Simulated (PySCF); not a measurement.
**Ds⁸²⁺ (darmstadtium, charge +82) across methods**

[Ar] 3d10, closed-shell 1S. All numbers are calculated (PySCF 2.14, scalar relativity by spin-free X2C-1e, in an even-tempered Gaussian basis (16 s from 31 bohr⁻², ratio 2.5; 13 p from 40 bohr⁻², ratio 2.5; 7 d from 40 bohr⁻², ratio 2.5; 4 f from 160 bohr⁻², ratio 2.7; 3 g from 240 bohr⁻², ratio 2.7)).

| method | E (hartree) | mean ε 3s (eV) | mean ε 3p (eV) | mean ε 3d (eV) | Σ⟨r²⟩ (bohr²) | ⟨S²⟩ |
| --- | --- | --- | --- | --- | --- | --- |
| r2SCAN | -37639.39 | -15641.9 | -13361.5 | -11809.3 | 0.2695 | 0.000 |
| MN15 | -37671.44 | -15528.9 | -13301.4 | -11795.5 | 0.2700 | 0.000 |
| PBE | -37641.27 | -15607.3 | -13337.9 | -11798.2 | 0.2696 | 0.000 |
| UHF | -37631.87132 | -15808.9 | -13496.6 | -11916.8 | 0.2694 | 0.000 |
| PBE0 | -37639.32 | -15658.3 | -13378.2 | -11828.4 | 0.2695 | 0.000 |
| PBEsol | -37629.94 | -15602.1 | -13335.7 | -11797.1 | 0.2696 | 0.000 |
| LDA | -37614.15 | -15594.9 | -13333.6 | -11796.5 | 0.2697 | 0.000 |

Spin-orbit coupling, which splits the p, d and f shells strongly at this Z, is absent.

Run times: 7 timed runs behind this took 2.7 to 22 s of wall time each (median 6.2 s), on one thread of Arm Neoverse N1. The hosts were shared with other jobs. Work shared with other runs, such as the integrals, isn't counted.
